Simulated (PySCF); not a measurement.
Species: AuCl3(py), C5H5AuCl3N (singlet state).
Cartesian coordinates in Å at the PBE0-D3(BJ)/def2-SVP level; atoms count from 1:
```
atom  x, y, z in Å
Au1    0.0420    2.5337   -0.0020
Cl2    1.6729    2.5064    1.6283
Cl3    0.0777    4.8039   -0.0164
Cl4   -1.5924    2.5381   -1.6288
N5     0.0090    0.4413    0.0036
C6    -0.1644   -0.2257   -1.1467
C7    -0.1889   -1.6128   -1.1816
C8    -0.0446   -2.3219    0.0074
C9     0.1284   -1.6148    1.1939
C10    0.1583   -0.2277    1.1560
H11   -0.3156    0.3839   -2.0393
H12   -0.3258   -2.1200   -2.1376
H13   -0.0669   -3.4140    0.0092
H14    0.2450   -2.1246    2.1512
H15    0.3325    0.3783    2.0468
```

Theory: PBE0-D3(BJ)/def2-SVP geometry optimisation, gas phase, def2 core potentials past Kr in PySCF 2.14.0.

(1) Which atoms are bound to Au1, and at what distances?

(2) List the angles at Au1.

(3) What is the shape at Au1?

(4) What are the other bond lengths?

(5) Give some angles away from the centre.

(6) What are the rotational constants (commonest isotopes, rigid rotor)?

Results:

(1) 4 atoms: N5 2.093 Å, Cl3 2.271 Å, Cl4 2.306 Å, Cl2 2.306 Å. The nearest atom not counted as bound is H11, at 2.98 Å (others tie with it).

(2) 
| angle | degrees | distance of the outer atoms (Å) |
| --- | --- | --- |
| Cl3–Au1–N5 | 179.8 | 4.36 |
| Cl2–Au1–Cl4 | 179.4 | 4.61 |
| Cl2–Au1–Cl3 | 90.3 | 3.24 |
| Cl3–Au1–Cl4 | 90.3 | 3.24 |
| Cl2–Au1–N5 | 89.9 | 3.11 |
| Cl4–Au1–N5 | 89.6 | 3.10 |

(3) Square planar: angles from 89.6° to 179.8°; τ4 = (360° − α − β)/141° = 0.01 with α and β the two widest (0 for a square, 1 for a tetrahedron). The Au–Cl distances aren't all alike: 2.271 to 2.306 Å.

(4) N5–C6, N5–C10 1.341 Å; C6–C7, C9–C10 1.388 Å; C7–C8, C8–C9 1.392 Å. (A selection.)

(5) Au1–N5–C6 119.8°, C6–N5–C10 120.2°, N5–C6–C7 121.4°, C6–C7–C8 119.1°, C7–C8–C9 118.8°.

(6) A = 1106, B = 444.6, C = 328.2 MHz: an asymmetric top.

Point group: C2 (tolerance 0.08 Å). Charge 0, singlet. PBE0-D3(BJ)/def2-SVP frequencies: not computed here.

The PBE0-D3(BJ)/def2-SVP geometry optimisation behind this (15 atoms in its input) took 22 min on one thread of Arm Neoverse N1, with a peak memory of 0.97 GiB. The host was shared with other jobs, which can slow a run.
